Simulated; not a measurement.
B2F2H6Si2, SMILES `B[SiH2]B[SiH](F)F`. Total charge 0; spin multiplicity 1.

```xyz
12

B     0.619   -1.243    1.780
Si    0.862    0.631    1.079
B     0.572    0.284   -0.867
Si   -1.258    0.329   -1.683
F    -1.476   -0.867   -2.715
F    -2.391    0.151   -0.573
H     1.561   -1.948    1.982
H    -0.478   -1.680    1.953
H    -0.191    1.531    1.628
H     2.210    1.187    1.377
H     1.506    0.021   -1.566
H    -1.535    1.602   -2.396
```

What are the harmonic wavenumbers in cm⁻¹ at PBE0-D4/def2-TZVP (finite differences of forces, unscaled)? (An estimate is asked.)

Computed: 13, 37, 82, 108, 132, 221, 263, 323, 450, 469, 531, 607, 622, 700, 708, 742, 808, 829, 862, 907, 927, 956, 957, 1152, 2200, 2212, 2216, 2596, 2632, 2693.

Wall time of a run on this molecule: PBE0-D4/def2-TZVP vibrational analysis, 3.2 min. It ran on 4 threads of Intel Xeon Platinum 8488C. Shared host; development build.
